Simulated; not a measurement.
Values are calculated unless marked as measured or tabulated.
Exchange energies: the exact (Fock) value of the Kohn-Sham orbitals and density-functional approximations, as 100 (|E| - |E exact|)/|E exact|, negative where the magnitude is too small. Species: Bh [Rn] 5f14 6d5 7s2; Ac+ [Rn] 7s2. Level of theory: non-relativistic Kohn-Sham, exchange-only B88, spin-polarised, spherical densities, point nucleus (a radial shooting solver on a logarithmic mesh with Libxc functionals). Every spin shell is full or empty, so the densities are truly spherical. Functionals are evaluated on that one density, not self-consistently.

\begin{tabular}{lrr}
functional & Bh & Ac+ \\ \hline
exact (hartree) & -553.015 & -408.150 \\
LDA & -3.33 & -3.67 \\
B88 & +0.05 & +0.02 \\
PBEsol & -1.60 & -1.76 \\
revPBE & -0.27 & -0.30 \\
RPBE & -0.24 & -0.27 \\
PW91 & +0.03 & +0.01 \\
OPTX & +2.23 & +1.97 \\
B86b & -0.03 & -0.04 \\
EV93 & -0.58 & -0.58 \\
APBE & +0.18 & +0.19 \\
TPSS & -0.50 & -0.49 \\
revTPSS & -0.88 & -0.93 \\
MS2 & -0.69 & -0.71 \\
MVS & +0.02 & +0.02 \\
\end{tabular}

Cost: of two timed runs behind this, the shorter needed 0.45 s of wall time and the longer 0.51 s, on one thread (processor not recorded).
